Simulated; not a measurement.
Results of a calculation; reference values are marked as such.
Problem. Cn, configuration [Rn] 5f14 6d10 7s2 (a chosen configuration; the ground configuration is not known). Code: a radial shooting solver on a logarithmic mesh with Libxc functionals. Model: scalar-relativistic Kohn-Sham, r2SCAN, spin-polarised, spherical densities, finite nucleus; meta-GGA in the generalised Kohn-Sham scheme; Fermi nuclear charge, rms radius 6.07 fm (estimated from 0.836 A^(1/3) + 0.57 fm). Some entries of the table are withheld. Estimate them.

| orbital | occ. | eigenvalue (eV) | <r^2> (bohr^2) | <r> (bohr) |
|---|---|---|---|---|
| 1s | 2 | -192337.6 | 0.0001406 | 0.009808 |
| 2s | 2 | -39194.27 | 0.002043 | 0.04118 |
| 2p | 6 | -29445.89 | 0.002131 | 0.04155 |
| 3s | 2 | -10517.65 | 0.01330 | 0.1075 |
| 3p | 6 | -7911.747 | 0.01600 | 0.1172 |
| 3d | 10 | -6324.689 | (1) | 0.1083 |
| 4s | 2 | -3007.414 | 0.05943 | 0.2294 |
| 4p | 6 | -2162.919 | 0.07524 | 0.2574 |
| 4d | 10 | -1556.566 | 0.08131 | 0.2661 |
| 4f | 14 | -994.3846 | 0.07364 | 0.2528 |
| 5s | 2 | -776.0288 | 0.2310 | 0.4546 |
| 5p | 6 | (2) | 0.3093 | 0.5252 |
| 5d | 10 | -276.4032 | 0.3969 | 0.5922 |
| 6s | 2 | -137.4405 | 0.9663 | 0.9309 |
| 5f | 14 | -73.6246 | 0.5854 | 0.7093 |
| 6p | 6 | -62.5897 | 1.536 | 1.170 |
| 7s | 2 | -9.6132 | 6.748 | 2.438 |
| 6d | 10 | (3) | 3.571 | 1.744 |

Solution. 
(1) 3d <r^2> (bohr^2): 0.01370
(2) 5p eigenvalue (eV): -497.3554
(3) 6d eigenvalue (eV): -8.4068

Timing: the calculation behind this took 0.3 s on one thread (processor not recorded).
